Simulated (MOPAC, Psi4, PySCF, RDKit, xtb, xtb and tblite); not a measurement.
Two geometries of SMILES C(C(C)C)CO[SiH3], relaxed at GFN2-xTB with one dihedral held; other torsions can differ between them too.

Structure A

```
21

C     -1.1754    -1.1868    -2.4423
C     -0.0555    -0.2280    -2.0434
C     -0.3137     1.1456    -2.6608
C      0.0583    -0.1293    -0.5126
C      1.1924    -0.9920     0.0367
O      2.4429    -0.6391    -0.4697
Si     3.3004     0.7246    -0.3363
H     -1.0223    -2.1670    -1.9956
H     -1.2093    -1.3067    -3.5228
H     -2.1377    -0.8025    -2.1099
H      0.8952    -0.6051    -2.4324
H      0.5010     1.8295    -2.4346
H     -1.2391     1.5678    -2.2732
H     -0.4008     1.0656    -3.7422
H      0.2616     0.9038    -0.2229
H     -0.8755    -0.4344    -0.0383
H      1.0317    -2.0415    -0.2371
H      1.2081    -0.9212     1.1323
H      3.4548     1.1240     1.0669
H      4.5359     0.2800    -0.9590
H      2.6924     1.8559    -1.0466
```

Structure B

```
21

C     -1.5314     0.5677     1.3490
C     -1.4355    -0.0718    -0.0347
C     -2.2766     0.7014    -1.0468
C      0.0284    -0.1694    -0.4951
C      0.3250    -1.4842    -1.2103
O      1.6160    -1.5348    -1.7369
Si     3.0607    -1.4221    -1.0195
H     -0.9879    -0.0220     2.0832
H     -2.5700     0.6355     1.6651
H     -1.1125     1.5719     1.3331
H     -1.8383    -1.0892     0.0394
H     -2.1927     0.2548    -2.0347
H     -1.9427     1.7352    -1.1055
H     -3.3249     0.6964    -0.7567
H      0.2732     0.6564    -1.1649
H      0.6977    -0.1038     0.3656
H     -0.3617    -1.6175    -2.0547
H      0.1809    -2.3214    -0.5147
H      3.1919    -2.3859     0.0794
H      3.9087    -1.7255    -2.1600
H      3.3110    -0.0865    -0.4661
```

**Question.** Which is lower in energy at the level PBE0-D3(BJ)/def2-SVP // GFN2-xTB (Psi4 1.11), and by how much?

**Answer.** A is lower, by 0.60 kcal/mol (dihedral C1–C2–C4–C5: 100° in A, 140° in B).

E(B) − E(A) in kcal/mol at the other levels, on the same two geometries: GFN2-xTB (xtb and tblite) 0.44; MMFF94 // GFN2-xTB (RDKit) -0.71; PBE0/def2-SVP // GFN2-xTB (Psi4) 0.05; PBE/def2-SVP // GFN2-xTB (Psi4) 0.03; PBE-D3(BJ)/def2-SVP // GFN2-xTB (Psi4) 0.58; UFF // GFN2-xTB (RDKit) -0.63; AM1, restricted, heats of formation // GFN2-xTB (MOPAC) -0.48; PM7, restricted, heats of formation // GFN2-xTB (MOPAC) -0.24; GFN1-xTB // GFN2-xTB (xtb) 0.22; restricted B3LYP/6-31G*, spherical d, density fitting // GFN2-xTB (PySCF) -0.49; restricted B3LYP/3-21G, density fitting // GFN2-xTB (PySCF) 0.32.
